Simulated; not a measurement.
Candidate structures and what became of them. MnO2Cl3. Multiplicity 1 throughout.

The numbers are results of PBE0-D3(BJ)/def2-TZVP, restricted, not measurements.

A symmetric start tends to keep its symmetry and may stop on a saddle point; such points were followed down their imaginary modes. ΔE is the electronic energy of the final structure above the lowest one found. Bonds are judged by distance (1.2 times the sum of covalent radii, 1.32 for bridging hydrogen, 1.5 where pieces are held stiffly; atoms across a flat four-ring of two O, N, S or halogen bridges, and doubly bridged s-block atoms, are not joined). An optimiser finds the nearest stationary point, so a lower structure may exist.

```tsv
	start	first stationary point	final structure	point group	ΔE (kcal/mol)
A	pentagonal planar	first-order saddle (C2v; still planar, trans Cl/Cl, Cl/O, Cl/O, with a short O···O contact of 1.32 Å; against the end: Cl–Mn 2.14/2.22 against 2.05/2.10 Å; sorted bond angles differing by up to 50°; Cl–Mn–O–O torsions 0/180° against 34/100/156°)	formed O–O, centre five-coordinate with largest angles of 132° and 132°, with a short O···O contact of 1.33 Å (bonds: 3 Cl–Mn, 2 Mn–O, 1 O–O)	Cs	0.0
B	pentagonal planar, ligands placed in reverse order	first-order saddle (C2v; still planar, trans Cl/Cl, Cl/O, Cl/O, with a short O···O contact of 1.32 Å; against the end: Cl–Mn 2.14/2.22 against 2.05/2.10 Å; sorted bond angles differing by up to 50°; Cl–Mn–O–O torsions 0/180° against 34/100/156°)	formed O–O, centre five-coordinate with largest angles of 132° and 132°, with a short O···O contact of 1.33 Å (bonds: 3 Cl–Mn, 2 Mn–O, 1 O–O)	Cs	0.0
C	trigonal bipyramidal, trans O/O	saddle of order 2 (D3h; trigonal bipyramidal, trans O/O; against the end: Cl–Mn 2.13 against 2.06/2.18 Å; sorted bond angles differing by up to 32°)	same bonds, five-coordinate with largest angles of 148° and 133°; against D: Cl–Mn 2.06/2.18 against 2.19/2.25 Å; Mn–O 1.58 against 1.53 Å; sorted bond angles differing by up to 37°	C2v	?
D	trigonal bipyramidal, trans Cl/Cl	minimum	same bonds, five-coordinate with largest angles of 154° and 122°, trans Cl/Cl	C2v	?
```

Q: Estimate the withheld entries.

A: 
- C, ΔE (kcal/mol): 31.7
- D, ΔE (kcal/mol): 5.6
